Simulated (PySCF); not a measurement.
**C3H6ClO2Si: g tensor and hyperfine couplings**

Species: C₃H₆ClO₂Si (doublet state).
SMILES with atom numbers: `[H]/[C:1]=[CH:2]/[O:3][Si@H:4]([Cl:5])[O:6][CH3:7]` (hydrogens: H8 on C1; H9 on C2; H10 on Si4; H11, H12, H13 on C7)

Structure used (GFN2-xTB), in Å, numbered top down from 1:
```
atom  x, y, z in Å
C1     2.997    0.362    0.147
C2     2.118   -0.581    0.259
O3     0.825   -0.561   -0.145
Si4   -0.057    0.649   -0.791
Cl5   -0.109    2.174    0.525
O6    -1.516    0.065   -1.120
C7    -2.546   -0.435   -0.308
H8     4.017    0.520    0.398
H9     2.344   -1.555    0.716
H10    0.383    1.062   -2.104
H11   -3.411   -0.610   -0.947
H12   -2.242   -1.374    0.159
H13   -2.808    0.283    0.472
```

The hyperfine couplings belong to this conformer and change with its torsions.

The calculation used UKS B3LYP, pcH-1 on C Cl H O Si, non-relativistic, mean-field spin-orbit, GIAO (PySCF 2.14.0). Isolated species at its GFN2-xTB geometry (one conformer only). The geometry wasn't refined by DFT: couplings that depend on bond lengths, twists or pyramidal angles can differ widely from those at the functional's own minimum. The SCF solution wasn't tested for stability.

```
g1, g2, g3                      : 2.00191, 2.00226, 2.00255
g_iso                           : 2.00224
Form of g                       : rhombic: the two nearest values differ by 46 % of g3 − g1
⟨S²⟩                            : 0.7587 (exact 0.7500)
α and β electrons               : 36, 35
HOMO–LUMO gap, α and β orbitals : 7.42, 4.15 eV
Total energy                    : -1018.11316 Eh
```

Hyperfine couplings atom by atom, in 10⁻⁴ cm⁻¹; T1 to T3 are the principal values of the dipolar part; ρ(0) is the spin density at the nucleus (1 × 10⁻⁴ cm⁻¹ = 2.998 MHz):

```
atom  isotope  a_iso  of which spin–orbit     T1     T2    T3  Mulliken spin population  ρ(0) (bohr⁻³)
  C1      13C   92.9                  0.0  -27.5  -20.4  47.8                      1.04         0.2479
  C2      13C  -12.6                  0.0   -7.1   -0.4   7.5                     -0.13        -0.0336
  O3      17O  -10.5                  0.0   -3.9    1.0   2.9                      0.02         0.0518
 Si4     29Si    0.7                  0.0   -0.5    0.1   0.4                      0.00        -0.0023
 Cl5     35Cl    0.9                  0.0   -0.7   -0.6   1.3                      0.01         0.0063
  O6      17O    0.0                  0.0   -0.2    0.1   0.2                      0.00         0.0002
  C7      13C    0.1                  0.0    0.0    0.0   0.1                      0.00         0.0002
  H8       1H    5.1                  0.0  -11.1   -2.5  13.6                     -0.01         0.0034
  H9       1H   49.0                  0.0   -2.1   -0.1   2.2                      0.07         0.0328
 H10       1H    2.6                  0.0   -0.7   -0.6   1.3                      0.00         0.0017
 H11       1H    0.0                  0.0   -0.1   -0.1   0.2                      0.00         0.0000
 H12       1H    0.1                  0.0   -0.2   -0.1   0.3                      0.00         0.0000
 H13       1H    0.0                  0.0   -0.1   -0.1   0.3                      0.00         0.0000
```

The largest Mulliken spin populations are on C1 (+1.04), C2 (-0.13) and H9 (+0.07). C1 is the only atom above +0.15. The positive populations add up to 1.14 and the negative ones to -0.14, together 2S = 1.

Axes: g3 points within 12° of the C1–H8 bond.

Under fast tumbling the dipolar parts average out, and these isotropic splittings remain: 1 × 1H (H9, I = 1/2, 2 lines) with 5.24 mT, 1 × 1H (H8, I = 1/2, 2 lines) with 0.54 mT, 1 × 1H (H10, I = 1/2, 2 lines) with 0.28 mT and 1 × 35Cl (Cl5, I = 3/2, 4 lines) with 0.10 mT.

Main isotope only: 35Cl (natural samples also hold 24 % 37Cl, magnetic too, which adds its own pattern).

The 17O coupling of O3 (-31.4 MHz) shows only in satellite lines or after enrichment, since that isotope makes up about 0.038 % of natural oxygen.

The 13C coupling of C1 (278.6 MHz) shows only in satellite lines or after enrichment, since that isotope makes up about 1.07 % of natural carbon.

Cost: the PySCF run behind this (13 atoms in its input) needed 75 s of wall time on one thread of Arm Neoverse V2, with a peak memory of 0.96 GiB. The host was shared with other jobs.
